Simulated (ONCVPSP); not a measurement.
**PBE ONCV dataset for astatine (At), scalar-relativistic all-electron reference.**

The input file (ONCVPSP 4.0.1):

```
# ATOM AND REFERENCE CONFIGURATION
# atsym  z   nc   nv     iexc    psfile
  At 85.00   10    5        4      upf
#
#   n    l    f
    1    0    2.00
    2    0    2.00
    2    1    6.00
    3    0    2.00
    3    1    6.00
    3    2   10.00
    4    0    2.00
    4    1    6.00
    4    2   10.00
    4    3   14.00
    5    0    2.00
    5    1    6.00
    5    2   10.00
    6    0    2.00
    6    1    5.00
#
# PSEUDOPOTENTIAL AND OPTIMIZATION
# lmax
    2
#
#   l,   rc,      ep,       ncon, nbas, qcut
    0    1.10    0.00    3    7    8.80
    1    1.30    0.00    3    6   10.90
    2    1.80    0.00    5    9    8.40
#
# LOCAL POTENTIAL
# lloc, lpopt,  rc(5),   dvloc0
    4    1    1.00    0.00
#
# VANDERBILT-KLEINMAN-BYLANDER PROJECTORs
# l, nproj, debl
    0    2    2.80
    1    2    1.30
    2    2    2.50
#
# MODEL CORE CHARGE
# icmod, fcfact, rcfact
    3    3.50    1.30
#
# LOG DERIVATIVE ANALYSIS
# epsh1, epsh2, depsh
   -8.00    5.00    0.04
#
# OUTPUT GRID
# rlmax, drl
    6.00    0.01
#
# TEST CONFIGURATIONS
# ncnf
    4
# nvcnf
#   n    l    f
    5
    5    0    2.00
    5    1    6.00
    5    2   10.00
    6    0    2.00
    6    1    4.00
#
    5
    5    0    2.00
    5    1    6.00
    5    2   10.00
    6    0    2.00
    6    1    3.00
#
    5
    5    0    2.00
    5    1    6.00
    5    2   10.00
    6    0    2.00
    6    1    2.00
#
    5
    5    0    2.00
    5    1    6.00
    5    2   10.00
    6    0    1.00
    6    1    5.00
#
```

Command:

```bash
oncvpsp.x < At.dat > At.out
```

Output (shortened: citation, most of the input echo, consistency checks and plot data are left out):

```
ONCVPSP  (Optimized Norm-Conservinng Vanderbilt PSeudopotential)
scalar-relativistic version 4.0.1

#   n    l    f        energy (Ha)
    1    0    2.00    -3.5259078E+03
    2    0    2.00    -6.3919968E+02
    2    1    6.00    -5.4342919E+02
    3    0    2.00    -1.5595694E+02
    3    1    6.00    -1.2879705E+02
    3    2   10.00    -1.0241923E+02
    4    0    2.00    -3.6733021E+01
    4    1    6.00    -2.7841904E+01
    4    2   10.00    -1.7958940E+01
    4    3   14.00    -7.1474261E+00
    5    0    2.00    -6.8546712E+00
    5    1    6.00    -4.2933708E+00
    5    2   10.00    -1.4561450E+00
    6    0    2.00    -7.1198927E-01
    6    1    5.00    -2.4501323E-01

Reference configufation results
  iterations    24
  all-electron total energy (Ha)   -2.28679255D+04

Begin loop to  construct optimized pseudo wave functions
and semi-local pseudopoentials for all angular momenta

Calculating optimized projector #   1

 for l=   0

    Fraction of norm inside rc  0.892341
    Optimizing pswf for qcut=   8.79 a_B^-1,  ecut=  38.66 Ha
    Residual kinetic energy error=  4.97D-04 Ha

    Energy error per electron        Cutoff
         Ha          eV             Ha
         0.01000     0.27211       29.66
         0.00100     0.02721       36.21
         0.00010     0.00272      114.31

Calculating optimized projector #   2

 for l=   0

    Fraction of norm inside rc  0.071414
    Optimizing pswf for qcut=   8.79 a_B^-1,  ecut=  38.66 Ha
    Residual kinetic energy error=  4.84D-04 Ha

    Energy error per electron        Cutoff
         Ha          eV             Ha
         0.01000     0.27211       28.71
         0.00100     0.02721       36.33
         0.00010     0.00272       63.69
         0.00001     0.00027      141.74

Calculating optimized projector #   1

 for l=   1

    Fraction of norm inside rc  0.910371
    Optimizing pswf for qcut=  10.90 a_B^-1,  ecut=  59.39 Ha
    Residual kinetic energy error=  4.12D-06 Ha

    Energy error per electron        Cutoff
         Ha          eV             Ha
         0.01000     0.27211       31.52
         0.00100     0.02721       41.72
         0.00010     0.00272       49.14
         0.00001     0.00027       55.27

Calculating optimized projector #   2

 for l=   1

    Fraction of norm inside rc  0.049439
    Optimizing pswf for qcut=  10.90 a_B^-1,  ecut=  59.39 Ha
    Residual kinetic energy error=  9.06D-07 Ha

    Energy error per electron        Cutoff
         Ha          eV             Ha
         0.01000     0.27211       15.05
         0.00100     0.02721       37.48
         0.00010     0.00272       46.76
         0.00001     0.00027       53.30

   Wellstate for l =  2  n =  7
     eigenvalue =   1.0439
     asymptotic potential =   1.5439
     half-point radius =  4.9302

Calculating optimized projector #   1

 for l=   2

    Fraction of norm inside rc  0.934400
    Optimizing pswf for qcut=   8.40 a_B^-1,  ecut=  35.29 Ha
    Residual kinetic energy error=  9.53D-06 Ha

    Energy error per electron        Cutoff
         Ha          eV             Ha
         0.01000     0.27211       23.03
         0.00100     0.02721       27.96
         0.00010     0.00272       31.74
         0.00001     0.00027       35.51

Calculating optimized projector #   2

 for l=   2

    Fraction of norm inside rc  0.070436
    Optimizing pswf for qcut=   8.40 a_B^-1,  ecut=  35.29 Ha
    Residual kinetic energy error=  5.49D-06 Ha

    Energy error per electron        Cutoff
         Ha          eV             Ha
         0.01000     0.27211       19.30
         0.00100     0.02721       25.41
         0.00010     0.00272       30.31
         0.00001     0.00027       34.32

Construct Vanderbilt / Kleinmman-Bylander projectors

B matrix Hermiticity error, ll=   0
   1   2    2.0843E-03

  Orthonormal projector coefficients  1.9124E+01  2.8745E+00

B matrix Hermiticity error, ll=   1
   1   2    8.5711E-04

  Orthonormal projector coefficients  1.2169E+01  1.9223E+00

B matrix Hermiticity error, ll=   2
   1   2   -3.3749E-04

  Orthonormal projector coefficients  7.3112E+00  1.6719E+00

Model core correction analysis
  based on d2Exc/dn_idn_j

d2excae - all-electron derivatives

   -3.280161D-02   -2.841359D-02   -1.862270D-02   -2.826373D-03
   -1.653847D-03
   -2.841364D-02   -2.783980D-02   -2.159758D-02   -3.622175D-03
   -1.632662D-03
   -1.862276D-02   -2.159760D-02   -2.197479D-02   -8.455240D-03
   -3.429357D-03
   -2.826342D-03   -3.622068D-03   -8.455002D-03   -2.203760D-02
   -1.627075D-02
   -1.653862D-03   -1.632648D-03   -3.429259D-03   -1.627055D-02
   -1.898332D-02

d2excps - pseudofunction derivatives with no core correction

   -4.796205D-02   -3.718383D-02   -2.242324D-02   -5.214341D-03
   -2.553578D-03
   -3.718479D-02   -3.328783D-02   -2.412586D-02   -4.969947D-03
   -2.223523D-03
   -2.242368D-02   -2.412596D-02   -2.341663D-02   -8.987787D-03
   -3.690095D-03
   -5.214487D-03   -4.969882D-03   -8.987548D-03   -2.241459D-02
   -1.640589D-02
   -2.553735D-03   -2.223534D-03   -3.689997D-03   -1.640569D-02
   -1.904031D-02

rms 2nd derivative error    4.360580E-03

rmatch, rhocmatch    0.6647   38.6029

Teter function model core charge with specified parameters

d2excps - pseudofunction derivatives with core correction

   -3.337485D-02   -2.904993D-02   -1.935910D-02   -3.156378D-03
   -1.751265D-03
   -2.904999D-02   -2.807836D-02   -2.200972D-02   -3.937627D-03
   -1.723349D-03
   -1.935916D-02   -2.200974D-02   -2.255964D-02   -8.641664D-03
   -3.484002D-03
   -3.156356D-03   -3.937523D-03   -8.641424D-03   -2.209467D-02
   -1.629800D-02
   -1.751284D-03   -1.723336D-03   -3.483904D-03   -1.629779D-02
   -1.899248D-02

rms 2nd derivative error    3.738603E-04

Pseudoatom total energy -263.948833

Diagnostic tests using Vanderbilt-Kleinman-Bylander pseudopotentials
  1 or more projectors used as specified by nproj input data

   l    rcore       rmatch      e in        delta e   norm test  slope test

   0   1.1052282   1.1387853  -6.8546712   0.0001614   1.0004098   1.0004416
   0   1.1052282   1.1387853  -0.7119893   0.0000515   1.0001601   1.0001399

   1   1.3067587   1.3464347  -4.2933708  -0.0000014   1.0003154   1.0003265
   1   1.3067587   1.3464347  -0.2450132   0.0000248   1.0001302   1.0000985

   2   1.8050380   1.8598429  -1.4561450   0.0000147   1.0001769   1.0001943
   2   1.8050380   1.8598429   1.0438550   0.0000620   1.0002969   1.0002969

 Testing for bound ghosts
   n   l    E NL Schr. Eq   E Basis Diag.   E Cutoff

   1   0       -6.854510       -6.854632    155.50
   2   0       -0.711938       -0.620119    155.50

   2   1       -4.293372       -4.293365     91.59
   3   1       -0.244988       -0.134445     91.59

   3   2       -1.456130       -1.456127    136.66

 Testing for highly-localized positive-energy ghosts
       l    <radius>/rc     E Basis Diag.   E Cutoff

       0        0.674369       12.220407    155.50  WARNING - GHOST(+)

Test configuration 0

   n   l     f        eae           eps        diff
   1   0  2.0000-3525.90782463
   2   0  2.0000 -639.19967715
   2   1  6.0000 -543.42919393
   3   0  2.0000 -155.95694327
   3   1  6.0000 -128.79705106
   3   2 10.0000 -102.41922973
   4   0  2.0000  -36.73302083
   4   1  6.0000  -27.84190442
   4   2 10.0000  -17.95893962
   4   3 14.0000   -7.14742611
   5   0  2.0000   -6.85467115   -6.85450975    1.61D-04
   5   1  6.0000   -4.29337083   -4.29337222   -1.39D-06
   5   2 10.0000   -1.45614503   -1.45613038    1.47D-05
   6   0  2.0000   -0.71198927   -0.71193776    5.15D-05
   6   1  5.0000   -0.24501323   -0.24498838    2.48D-05

    Total energies and differences
      AE_ref= -2.28679255D+04  AE_tst= -2.28679255D+04  dif=  0.00D+00
      PS_ref= -2.63948833D+02  PS_tst= -2.63948833D+02  dif=  8.41D-12
      PSP excitation error= -8.41D-12

Test configuration 1

   n   l     f        eae           eps        diff
   1   0  2.0000-3526.24160314
   2   0  2.0000 -639.53243997
   2   1  6.0000 -543.76203801
   3   0  2.0000 -156.28927507
   3   1  6.0000 -129.12938795
   3   2 10.0000 -102.75155250
   4   0  2.0000  -37.06503413
   4   1  6.0000  -28.17387823
   4   2 10.0000  -18.29086013
   4   3 14.0000   -7.47928681
   5   0  2.0000   -7.18556104   -7.18559993   -3.89D-05
   5   1  6.0000   -4.62401793   -4.62412114   -1.03D-04
   5   2 10.0000   -1.78542572   -1.78539760    2.81D-05
   6   0  2.0000   -1.02410214   -1.02405290    4.92D-05
   6   1  4.0000   -0.53167626   -0.53164588    3.04D-05

    Total energies and differences
      AE_ref= -2.28679255D+04  AE_tst= -2.28675402D+04  dif=  3.85D-01
      PS_ref= -2.63948833D+02  PS_tst= -2.63563369D+02  dif=  3.85D-01
      PSP excitation error= -1.61D-04

Test configuration 2

   n   l     f        eae           eps        diff
   1   0  2.0000-3526.62044434
   2   0  2.0000 -639.90940114
   2   1  6.0000 -544.13914219
   3   0  2.0000 -156.66541261
   3   1  6.0000 -129.50553268
   3   2 10.0000 -103.12767897
   4   0  2.0000  -37.44053112
   4   1  6.0000  -28.54929243
   4   2 10.0000  -18.66616850
   4   3 14.0000   -7.85447894
   5   0  2.0000   -7.55881277   -7.55926817   -4.55D-04
   5   1  6.0000   -4.99670700   -4.99702024   -3.13D-04
   5   2 10.0000   -2.15545768   -2.15541207    4.56D-05
   6   0  2.0000   -1.36852971   -1.36850773    2.20D-05
   6   1  3.0000   -0.84792183   -0.84789911    2.27D-05

    Total energies and differences
      AE_ref= -2.28679255D+04  AE_tst= -2.28668529D+04  dif=  1.07D+00
      PS_ref= -2.63948833D+02  PS_tst= -2.62875735D+02  dif=  1.07D+00
      PSP excitation error= -4.80D-04

Test configuration 3

   n   l     f        eae           eps        diff
   1   0  2.0000-3527.03698057
   2   0  2.0000 -640.32310188
   2   1  6.0000 -544.55305339
   3   0  2.0000 -157.07784334
   3   1  6.0000 -129.91797240
   3   2 10.0000 -103.54009837
   4   0  2.0000  -37.85194815
   4   1  6.0000  -28.96057619
   4   2 10.0000  -19.07728653
   4   3 14.0000   -8.26541695
   5   0  2.0000   -7.96669666   -7.96782165   -1.12D-03
   5   1  6.0000   -5.40363414   -5.40428644   -6.52D-04
   5   2 10.0000   -2.55825680   -2.55819529    6.15D-05
   6   0  2.0000   -1.73768693   -1.73773067   -4.37D-05
   6   1  2.0000   -1.18711468   -1.18712290   -8.21D-06

    Total energies and differences
      AE_ref= -2.28679255D+04  AE_tst= -2.28658376D+04  dif=  2.09D+00
      PS_ref= -2.63948833D+02  PS_tst= -2.61859940D+02  dif=  2.09D+00
      PSP excitation error= -9.89D-04

Test configuration 4

   n   l     f        eae           eps        diff
   1   0  2.0000-3526.30764128
   2   0  2.0000 -639.59733014
   2   1  6.0000 -543.82676187
   3   0  2.0000 -156.35473269
   3   1  6.0000 -129.19481951
   3   2 10.0000 -102.81691528
   4   0  2.0000  -37.13056634
   4   1  6.0000  -28.23931803
   4   2 10.0000  -18.35618891
   4   3 14.0000   -7.54458069
   5   0  2.0000   -7.24980943   -7.25073626   -9.27D-04
   5   1  6.0000   -4.68734096   -4.68766433   -3.23D-04
   5   2 10.0000   -1.84412809   -1.84395086    1.77D-04
   6   0  1.0000   -1.06079535   -1.06087405   -7.87D-05
   6   1  5.0000   -0.55802765   -0.55801219    1.55D-05

    Total energies and differences
      AE_ref= -2.28679255D+04  AE_tst= -2.28670427D+04  dif=  8.83D-01
      PS_ref= -2.63948833D+02  PS_tst= -2.63065689D+02  dif=  8.83D-01
      PSP excitation error= -2.86D-04
```

The run took about 5.4 s on one core of a shared server CPU.
